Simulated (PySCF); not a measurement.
Problem. What does the PBE0-D3(BJ)/def2-SVP structure of `[O+]#[C-]->[W](<-[C-]#[O+])(<-[C-]#[O+])(<-[C-]#[O+])(<-[C-]#[O+])<-[C-]#[O+]` (W(CO)6) look like in three dimensions? (Singlet state.)

Solution. 
```xyz
13
C6O6W angstrom
W      0.0007    0.0001    0.0003
C     -0.0118   -0.0038    2.0725
O     -0.0188   -0.0056    3.2144
C      0.0108    0.0041   -2.0719
O      0.0165    0.0069   -3.2137
C      2.0729    0.0081    0.0046
O      3.2148    0.0127    0.0068
C     -2.0715   -0.0089   -0.0067
O     -3.2133   -0.0139   -0.0105
C     -0.0108    2.0722    0.0023
O     -0.0172    3.2141    0.0038
C      0.0110   -2.0721   -0.0010
O      0.0166   -3.2140   -0.0009
```

Orientation and origin are arbitrary. Atoms count from 1 in this order. All 6 C–W bonds measure 2.072 Å. All 6 C–O bonds measure 1.142 Å. W1 (tungsten bonded to 6 C) is octahedral (the three widest angles are 180.0°, 179.9° and 179.9°, the others run from 89.8° to 90.2°).

Bonds between heavy atoms (Å): W1–C2 2.072, W1–C4 2.072, W1–C6 2.072, W1–C8 2.072, W1–C10 2.072, W1–C12 2.072, C2–O3 1.142, C4–O5 1.142, C6–O7 1.142, C8–O9 1.142, C10–O11 1.142, C12–O13 1.142.

The calculation used PBE0-D3(BJ)/def2-SVP geometry optimisation, gas phase, def2 core potentials past Kr in PySCF 2.14.0.

Point group: Oh (every atom within 0.08 Å of its image). PBE0-D3(BJ)/def2-SVP frequencies: not computed here.

On Arm Neoverse V2, 2 threads, on a shared host, this took 1.9 min wall, 2.5 min CPU and 0.96 GiB of memory at its peak. That covers the optimisation of the geometry.
